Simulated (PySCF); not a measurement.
Bonding in `C=C(F)[SiH2][N-][SiH3]`

Compound: C2H7FNSi2 (charge -1).
Atom-mapped SMILES: `[CH2:1]=[C:2]([F:3])[SiH2:4][N-:5][SiH3:6]` (hydrogens: H7, H8 on C1; H9, H10 on Si4; H11, H12, H13 on Si6)

Geometry (GFN2-xTB, Å), atoms numbered from 1 in this order:
```
atom  x, y, z in Å
C1    -2.4253    0.1290    0.7959
C2    -1.7171   -0.9478    0.5223
F3    -2.3879   -2.1545    0.5350
Si4    0.1434   -1.0284    0.1117
N5     0.6972    0.5374    0.1684
Si6    2.1725    1.2885   -0.0690
H7    -1.9201    1.0757    0.7893
H8    -3.4834    0.1155    1.0272
H9     0.1725   -1.7901   -1.1749
H10    0.6541   -2.0421    1.0842
H11    3.2964    0.9080    0.8413
H12    2.8042    1.1597   -1.4189
H13    1.9892    2.7495    0.1340
```

Bond orders from the PBE0/pcSseg-1 density (PySCF). One conformer (not necessarily the lowest) at the GFN2-xTB geometry, without solvent, vibrations or thermal averaging. The pcSseg-1 basis has no diffuse functions, a weakness for an anion.

(1) Where do the orders between heavy atoms depart from those drawn in the SMILES?

(2) Set the Mayer orders of the bonds beside their lengths.

Results:

(1) The largest departure is 0.395, at Si4–N5 (drawn single, 1.395). Drawn single, order above 1.12: Si4–N5 (1.395) and N5–Si6 (1.336). Drawn single, order below 0.88: C2–F3 (0.836) and C2–Si4 (0.771). The SMILES, with its formal charges, is one Lewis structure only.

(2) 
| bond | drawn as | length (Å) | Mayer order |
| --- | --- | --- | --- |
| C1–C2 | double | 1.317 | 1.936 |
| C2–F3 | single | 1.381 | 0.836 |
| C2–Si4 | single | 1.907 | 0.771 |
| Si4–N5 | single | 1.662 | 1.395 |
| N5–Si6 | single | 1.672 | 1.336 |
| C1–H7 | single | 1.073 | 0.930 |
| C1–H8 | single | 1.083 | 0.945 |
| Si4–H9 | single | 1.495 | 0.843 |
| Si4–H10 | single | 1.495 | 0.843 |
| Si6–H11 | single | 1.495 | 0.844 |
| Si6–H12 | single | 1.496 | 0.845 |
| Si6–H13 | single | 1.486 | 0.878 |

By pair of heavy elements: N–Si: lowest N5–Si6 (1.336, 1.672 Å), highest Si4–N5 (1.395, 1.662 Å).

Problem. Sum the orders of all bonds at each heavy atom with more than one neighbour and set the sums beside the valence in the SMILES.

Solution. C1 3.811 (drawn 4), C2 3.543 (drawn 4), Si4 3.852 (drawn 4), N5 2.731 (drawn 2), Si6 3.903 (drawn 4). Orders between atoms that aren't bonded are not in these sums.

Mayer orders depend on the basis set.

The run behind these numbers computed NMR shieldings as well. Hardware: one thread of an Arm Neoverse V1, shared host. Cost: 15 s, 0.71 GiB resident at most.
